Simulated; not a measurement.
Isoelectronic series with 18 electrons, all held in the configuration [Ar], which need not be the ground one along the series. All-electron calculation, Dirac Kohn-Sham, PBE, spin-unpolarised, spherical densities, point nucleus. Program: a radial shooting solver on a logarithmic mesh with Libxc functionals. Total energies (hartree) and mean radii <r> (bohr):

ion,E (hartree),3p3/2,3p1/2,3s1/2
Ar,-529.23208,1.668,1.657,1.406
V5+,-943.06251,0.9447,0.9383,0.9055
Ni10+,-1483.29544,0.6754,0.6693,0.6694
As15+,-2151.69333,0.5278,0.5215,0.5311
Sr20+,-2950.75661,0.4337,0.4268,0.4396
Tc25+,-3883.62883,0.3680,0.3606,0.3743
Cd30+,-4954.14077,0.3195,0.3115,0.3252
I35+,-6166.89946,0.2821,0.2735,0.2869
Ce40+,-7527.4129,0.2524,0.2431,0.2559
Eu45+,-9042.2565,0.2282,0.2182,0.2304
Er50+,-10719.2935,0.2081,0.1972,0.2090
Ta55+,-12567.9710,0.1911,0.1794,0.1906
Pt60+,-14599.7228,0.1765,0.1640,0.1746
Bi65+,-16828.5289,0.1638,0.1504,0.1605
Ra70+,-19271.7131,0.1527,0.1383,0.1480

Time and hardware: 15 timed runs behind this took 0.05 to 0.06 s of wall time each (median 0.05 s), on one thread (processor not recorded).
